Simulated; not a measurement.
Mean bond length (Å) of eight boron compounds: PBE-D3(BJ) beside B3LYP-D3(BJ), computed with an electronic-structure code for isolated molecules in the bases named; differences from unrounded values. The eight are the first of their class met in an unordered collection, after screening for sound electronic states; none was chosen by its value. Each level has its own optimised geometry.

| molecule | basis | B3LYP-D3(BJ) | PBE-D3(BJ) | difference |
|---|---|---|---|---|
| C5H6BN, SMILES NB1CC=C1C#C | def2-SVP | 1.270 | 1.276 | 0.006 |
| C₄H₈BN, SMILES C=C1CNB1C | def2-SVP | 1.260 | 1.266 | 0.006 |
| prop-2-enoxyboronic acid (C3H7BO3), SMILES OB(O)OCC=C | def2-SVP | 1.214 | 1.222 | 0.008 |
| C₄H₁₀BN, SMILES B(/N=C/C)(C)C | def2-SVP | 1.223 | 1.229 | 0.006 |
| C₄H₅BO₂, SMILES C=C1C=COB1O | def2-SVP | 1.267 | 1.274 | 0.007 |
| C2H4BFO2, SMILES CC(=O)B(O)F | def2-SVP | 1.255 | 1.263 | 0.008 |
| C3H6BNO, SMILES CB(C)OC#N | def2-SVP | 1.237 | 1.244 | 0.007 |
| difluoro(1-fluoroethenyl)borane (C₂H₂BF₃), SMILES FB(C(F)=C)F | def2-SVP | 1.296 | 1.303 | 0.008 |

PBE-D3(BJ) lies below B3LYP-D3(BJ) in 0 and above it in 8 of the eight; the mean signed difference is 0.007 and the largest 0.008 Å.
